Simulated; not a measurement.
Saddle point of CH7AlSSi, singlet (CH₇AlSSi ([CH3][Al]([SiH3])[SH]) → CH₃AlS ([CH3][Al][S]) + SiH₄; bonds formed: Si2–H4; bonds broken: Al1–Si2, S3–H4), PBE0-D4/def2-TZVP structure:

Al1  (-0.653, -0.390, -0.836)
Si2  (0.196, -0.429, 1.727)
S3  (-2.045, -1.910, -0.757)
H4  (-0.963, -1.271, 0.641)
C5  (0.374, 1.021, -1.675)
H6  (1.656, -0.621, 1.497)
H7  (-0.234, -1.298, 2.852)
H8  (-0.060, 0.994, 2.087)
H9  (0.167, 1.988, -1.208)
H10  (0.114, 1.086, -2.735)
H11  (1.447, 0.830, -1.593)
(Å)

Energies are electronic, without zero-point energy. Barriers and step energies count from the start structure reached by relaxing down the imaginary mode; all methods use the PBE0-D4 structures, on which another method's saddle can fall below an end. Computed with an electronic-structure code (basis: def2-TZVPP, with def2-QZVPP for the basis limit); correlated methods freeze the cores. B3LYP uses VWN-RPA correlation. Extrapolation: Hartree–Fock as exp(−7.88 √X), correlation as X^−2.97.

| method | barrier (kJ/mol) | step energy (kJ/mol) |
| --- | --- | --- |
| SPW92 | 137.9 | 100.0 |
| PBE-D4 | ? | 90.5 |
| BLYP-D4 | 158.3 | 71.7 |
| r2SCAN-D4 | 159.8 | 90.6 |
| B97M-V | 167.2 | 87.4 |
| PBE0-D4 | ? | 99.3 |
| B3LYP-D4 | 176.3 | 81.4 |
| r2SCAN0-D4 | 176.8 | 96.3 |
| BHLYP-D4 | 202.9 | 89.9 |
| CAM-B3LYP-D4 | 193.2 | 90.6 |
| wB97X-V | 200.7 | 101.8 |
| wB97M-V | 188.5 | 87.7 |
| B2PLYP | 181.1 | 83.6 |
| PBE-QIDH | 186.7 | 99.4 |
| RPA on PBE | 189.4 | 89.0 |
| HF | 248.1 | 92.1 |
| MP2 | ? | 84.1 |
| CCSD | 205.2 | 95.1 |
| CCSD(T) | 191.0 | 91.5 |

Task: Fill in the withheld barriers. (Judge from chemistry; the value comes from the calculation.)

Result: Computed: PBE-D4 150.4; PBE0-D4 172.9; MP2 181.1 kJ/mol. Each is the energy of the saddle less that of the start structure, by the same method.

For comparison, the barrier by CCSD(T) at an estimated basis limit (MP2 extrapolated from triple and quadruple zeta, plus CCSD(T) − MP2 in triple zeta) is 185.5 kJ/mol.

No T1 diagnostic of these runs exceeds 0.018.

Labels in which every atom is bracketed show which atoms are joined, not bond orders.

For scale, one of the runs: CCSD(T)/def2-TZVPP, 255 basis functions, launched by `dft run in.yaml --threads 4 --pin off --events-out ev --progress --plain --max-ram 9574MiB`. The run took 90 s on 4 CPU threads of an Arm Neoverse V1 (shared host), with 5 GiB of host memory at its peak.
